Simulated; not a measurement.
C2H6AlClO can be A, `C[CH2][Al]([OH])[Cl]`, or B, `C[O][Al]([CH3])[Cl]`.

Computed with an electronic-structure code on PBE0-D4/def2-TZVP structures; ΔE is electronic, products minus reactants. CCSD(T)/CBS is the MP2 limit (def2-TZVPP, def2-QZVPP) plus CCSD(T) − MP2 in def2-TZVPP, frozen cores. Functionals use def2-TZVPP. B3LYP here is the variant with VWN-RPA as its local correlation; programs differ in this. One conformer a species, not always the lowest.

Question: Which is lower in electronic energy at CCSD(T)/CBS, and by how much? (An estimate is asked.)

Answer: The calculation gave: A, by 42.9 kJ/mol.

Question: Give E(B) − E(A) in kJ/mol with MP2/def2-TZVPP, r2SCAN-D4, ωB97M-V, HF/def2-TZVPP, LDA (SPW92), B3LYP, CCSD(T)/def2-SVP. (Estimate.)

Answer: Computed: MP2/def2-TZVPP 45.5, r2SCAN-D4 37.6, ωB97M-V 39.1, HF/def2-TZVPP 28.7, LDA (SPW92) 39.9, B3LYP 32.7, CCSD(T)/def2-SVP 33.8. None reverses the order clearly.

Question: Does the order hold for the free energy at 298.15 K (harmonic terms from PBE0-D4)? (Best estimate.)

Answer: Computed: Yes: G(B) − G(A) = +39.8 kJ/mol, for one conformer each. Modes under 60 cm⁻¹, often nearly free rotors, make the harmonic entropy too high.

Largest T1 diagnostic: 0.011.

In def2-TZVPP, CCSD(T) changes the Hartree–Fock value by +11.9 kJ/mol (the triples alone add +0.9 kJ/mol) and MP2 changes it by +16.8 kJ/mol. At CCSD(T), def2-SVP lies −9.1 kJ/mol from the extrapolated value and def2-TZVPP −2.3 kJ/mol.

Wall times of runs on species here (11 atoms): PBE0-D4/def2-TZVPP single point (2 runs), 3 to 5.5 s each; B97M-V/def2-TZVPP single point (2 runs), 9 to 17 s each; MP2/def2-QZVPP single point (2 runs), 20 to 33 s each; PBE0-D4/def2-TZVP vibrational analysis (2 runs), 2.5 to 4.3 min each. They ran on 4 threads of Arm Neoverse N1 or Arm Neoverse V2. The hosts were shared with other jobs. The program was a development build.
